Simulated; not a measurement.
Question: Es VI, configuration [Rn] 5f8. Calculated with a radial shooting solver on a logarithmic mesh with Libxc functionals: Dirac Kohn-Sham, PBE, spin-unpolarised, spherical densities, finite nucleus; open shells are shared between the two j in proportion to 2j + 1; Fermi nuclear charge, rms radius 5.85 fm (estimated from 0.836 A^(1/3) + 0.57 fm). Some entries of the table are withheld. Estimate them.

orbital,occ.,eigenvalue (hartree),<r> (bohr)
1s1/2,2,-5095.433,0.01220
2s1/2,2,-981.2104,0.05032
2p1/2,2,-950.0802,(1)
2p3/2,4,-746.1682,(2)
3s1/2,2,-255.2069,0.1315
3p1/2,2,-240.6573,(3)
3p3/2,4,-192.7773,(4)
3d3/2,4,-169.7963,0.1227
3d5/2,6,-160.5250,0.1285
4s1/2,2,-69.51165,0.2839
4p1/2,2,-62.73877,(5)
4p3/2,4,-49.79830,(6)
4d3/2,4,-39.07326,0.3132
4d5/2,6,-36.76248,0.3243
4f5/2,6,-22.63471,(7)
4f7/2,8,-21.99681,(8)
5s1/2,2,(9),0.5780
5p1/2,2,-14.99597,(10)
5p3/2,4,-11.66064,(11)
5d3/2,4,-7.55647,0.7371
5d5/2,6,-7.05588,0.7637
6s1/2,2,-4.35512,1.232
6p1/2,2,-3.47080,1.342
6p3/2,4,-2.85005,1.543
5f5/2,3.42857,-2.52390,1.008
5f7/2,4.57143,-2.44523,1.030

Answer: 
(1) 2p1/2 <r> (bohr): 0.04025
(2) 2p3/2 <r> (bohr): 0.05148
(3) 3p1/2 <r> (bohr): 0.1229
(4) 3p3/2 <r> (bohr): 0.1430
(5) 4p1/2 <r> (bohr): 0.2808
(6) 4p3/2 <r> (bohr): 0.3193
(7) 4f5/2 <r> (bohr): 0.3075
(8) 4f7/2 <r> (bohr): 0.3128
(9) 5s1/2 eigenvalue (hartree): -17.78463
(10) 5p1/2 <r> (bohr): 0.5954
(11) 5p3/2 <r> (bohr): 0.6752

Run time: the run behind this took 0.24 s of wall time on one thread (processor not recorded).
